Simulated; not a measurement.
Cf95+, 3 electrons, occupied as [He] 2s1 (the NIST ground configuration).

Method: scalar-relativistic Kohn-Sham, PBE, spin-polarised, spherical densities, finite nucleus; open shells are filled with parallel spins first (spin-orbit coupling, left out, can overturn this in heavy ions); Fermi nuclear charge, rms radius 5.84 fm (estimated from 0.836 A^(1/3) + 0.57 fm); computed with a radial shooting solver on a logarithmic mesh with Libxc functionals.

Energy parts (eV):
part                      energy
total                 -343373.04
kinetic                481375.17
electron-nucleus      -828162.60
Hartree                  5916.43
exchange-correlation    -2502.04

Orbitals (lengths in bohr, moments of r in powers of bohr):
| orbital | occ. | eigenvalue (eV) | <r> |
|---|---|---|---|
| 1s up | 1 | -149896.8 | 0.01235 |
| 1s down | 1 | -149853.7 | 0.01235 |
| 2s up | 1 | -38374.81 | 0.05016 |
| 2s down | 0 | -38233.07 | 0.05016 |

The highest occupied level is 2s up at -38375 eV. Summed over all electrons, <r^2> = 0.003427 bohr^2, which gives a Langevin (diamagnetic) susceptibility term of -0.00271 x 10^-6 cm^3/mol. The density falls to 0.001 e/bohr^3 at r = 0.20 bohr. The spin density at the nucleus is 827673 e/bohr^3 (1s 1645, 2s 826027). Spin moment in Bohr magnetons: 1. The electron density at the nucleus is 1.035e+07 e/bohr^3 (large components only).

Cost: the calculation behind this took 0.06 s of wall time on one thread (processor not recorded).
